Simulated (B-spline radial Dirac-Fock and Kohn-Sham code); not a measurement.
Method: ΔSCF Dirac-Fock with Breit, self-energy and vacuum polarisation, finite nucleus, configuration average. Computed with a radial B-spline solver. Free atoms and ions in their tabulated ground configurations, energies from the vacuum level.

Question: Order these levels by binding energy, lowest first.
A. W 2p3/2
B. Cu⁶⁺ 1s
C. Os⁺ 2p1/2
D. Ta 2s
E. Pu⁷⁺ 2p3/2
F. Pu⁵⁺ 2p1/2

Answer: B (9128.2 eV), A (10213.6 eV), D (11694.6 eV), C (12405.7 eV), E (18160.3 eV), F (22336.6 eV).
